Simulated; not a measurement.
Reactions of CH7BOSi (`BCO[SiH3]`).

Gas-phase electronic energies from the program, PBE0-D4/def2-TZVP geometries. CBS: MP2 limit from def2 TZ/QZ plus the TZ coupled-cluster correction, frozen cores. Double bonds are as drawn, so ΔE can hold a change between cis and trans. Functionals use def2-TZVPP. Each species was taken in one conformer, which may not be the lowest. Close contacts that the SMILES don't draw, and that count in the energies: O···B 1.68 Å in `BCO`.

```csv
reaction,ωB97M-V (kJ/mol),PBE0-D4 (kJ/mol),ωB97X-V (kJ/mol),r2SCAN-D4 (kJ/mol),CCSD(T)/CBS(def2) (kJ/mol)
`BCO[SiH3]` + `NCN[SiH3]` → `BCN[SiH3]` + `NCO[SiH3]`,-17,-18,-17,-19,-16
`BCO[SiH3]` + `B/C(C)=C/Cl` → `B/C([SiH3])=C\Cl` + `BCOC`,142,136,139,141,144
`BCO[SiH3]` + `C[SiH](F)[SiH3]` → `B[Si](C)(F)[SiH3]` + `CO[SiH3]`,28,19,24,21,22
`BCO[SiH3]` + `OC(O)(O)O` → `OC(O)(O)O[SiH3]` + `BCO`,2,3,5,1,4
```

Largest T1 diagnostic: 0.013, for `B[Si](C)(F)[SiH3]`.

Wall-clock times of runs on species here: CCSD(T)/def2-TZVPP single point (13 runs), 20 s to 7.1 min each. They ran on 2 to 4 threads of various Arm Neoverse and Intel Xeon processors (where recorded). Some shared hosts; development build.
